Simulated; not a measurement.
W2+, 72 electrons, occupied as [Kr] 4d10 4f14 5s2 5p5 5d5 (not the ground configuration). Method: Dirac Kohn-Sham, BLYP, spin-unpolarised, spherical densities, point nucleus; open shells fill j = l - 1/2 first; computed with a radial shooting solver on a logarithmic mesh with Libxc functionals.

Unscreened Slater integrals over Kohn-Sham orbitals (cm^-1). Large and small components are both included. Empty in this configuration: 6s1/2.

\begin{tabular}{lr}
integral & value \\ \hline
F0(5d5/2,5d5/2) & 106300 \\
F2(5d5/2,5d5/2) & 54624 \\
F4(5d5/2,5d5/2) & 35813 \\
F0(5d5/2,5d3/2) & 107930 \\
F2(5d5/2,5d3/2) & 55437 \\
G2(5d5/2,5d3/2) & 55385 \\
G4(5d5/2,5d3/2) & 36328 \\
F0(5d5/2,4f7/2) & 138470 \\
F2(5d5/2,4f7/2) & 30965 \\
F4(5d5/2,4f7/2) & 14387 \\
G1(5d5/2,4f7/2) & 11790 \\
G3(5d5/2,4f7/2) & 10227 \\
G5(5d5/2,4f7/2) & 7955.6 \\
F0(5d5/2,4f5/2) & 138670 \\
F2(5d5/2,4f5/2) & 30490 \\
F4(5d5/2,4f5/2) & 14069 \\
G1(5d5/2,4f5/2) & 11287 \\
G3(5d5/2,4f5/2) & 9885.8 \\
G5(5d5/2,4f5/2) & 7711.1 \\
F0(5d5/2,6s1/2) & 81699 \\
G2(5d5/2,6s1/2) & 24029 \\
F0(5d3/2,5d3/2) & 109640 \\
F2(5d3/2,5d3/2) & 56370 \\
F0(5d3/2,4f7/2) & 142420 \\
F2(5d3/2,4f7/2) & 32916 \\
G3(5d3/2,4f7/2) & 11139 \\
G5(5d3/2,4f7/2) & 8638.9 \\
F0(5d3/2,4f5/2) & 142630 \\
F2(5d3/2,4f5/2) & 32420 \\
G1(5d3/2,4f5/2) & 12465 \\
G3(5d3/2,4f5/2) & 10795 \\
F0(5d3/2,6s1/2) & 82304 \\
G2(5d3/2,6s1/2) & 22676 \\
F0(4f7/2,4f7/2) & 331920 \\
F2(4f7/2,4f7/2) & 160200 \\
F4(4f7/2,4f7/2) & 101020 \\
F6(4f7/2,4f7/2) & 72819 \\
F0(4f7/2,4f5/2) & 334420 \\
F2(4f7/2,4f5/2) & 161450 \\
F4(4f7/2,4f5/2) & 101810 \\
G2(4f7/2,4f5/2) & 160820 \\
G4(4f7/2,4f5/2) & 101440 \\
G6(4f7/2,4f5/2) & 73131 \\
F0(4f7/2,6s1/2) & 93210 \\
G3(4f7/2,6s1/2) & 3042.8 \\
F0(4f5/2,4f5/2) & 336970 \\
F2(4f5/2,4f5/2) & 162750 \\
F4(4f5/2,4f5/2) & 102650 \\
F0(4f5/2,6s1/2) & 93290 \\
G3(4f5/2,6s1/2) & 2985.9 \\
F0(6s1/2,6s1/2) & 71284 \\
\end{tabular}

The calculation behind this needed 0.27 s of wall time on one thread (processor not recorded).
